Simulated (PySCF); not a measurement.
In(H)3(OMe2) (C2H9InO), SMILES COC.[InH3] (of its parts, which are bonded in the computed structure), neutral, multiplicity 1.

Geometry optimised at B3LYP-D3(BJ)/def2-SVP. The structure was generated by enumeration; whether it is a known compound was not checked. The def2 effective core potentials stand for the cores of In; spin–orbit coupling is left out.

Two levels are set side by side: TDDFT-PBE/def2-SVPD (PySCF) and TDDFT-CAM-B3LYP/def2-SVPD (PySCF). Vertical, same geometry. The lowest singlet is HOMO→LUMO 100 % with PBE and HOMO→LUMO 94 % with the other functional; states are paired by order. Differences are taken from unrounded values.

```csv
quantity,TDDFT-PBE
lowest singlet excitation (eV),5.18
lowest triplet excitation (TDA) (eV),4.85
first bright state (f over 0.05) (eV),5.92
its oscillator strength,0.07
```

### Question
These are the TDDFT-PBE values. What does TDDFT-CAM-B3LYP give? (The exact figures need the calculation; the answer reports its results.)

### Answer

```tsv
quantity	TDDFT-CAM-B3LYP	TDDFT-PBE minus TDDFT-CAM-B3LYP
lowest singlet excitation (eV)	5.89	-0.71
lowest triplet excitation (TDA) (eV)	5.44	-0.58
first bright state (f over 0.05) (eV)	7.00	-1.07
its oscillator strength	0.19	-0.13
```

A lower first singlet is the usual sign of a functional without exact exchange. Differences between two approximate levels are no errors against the true value.

Rough cost on one machine, each run with all the roots and properties that it gave: TDDFT-CAM-B3LYP against TDDFT-PBE about 6 times.
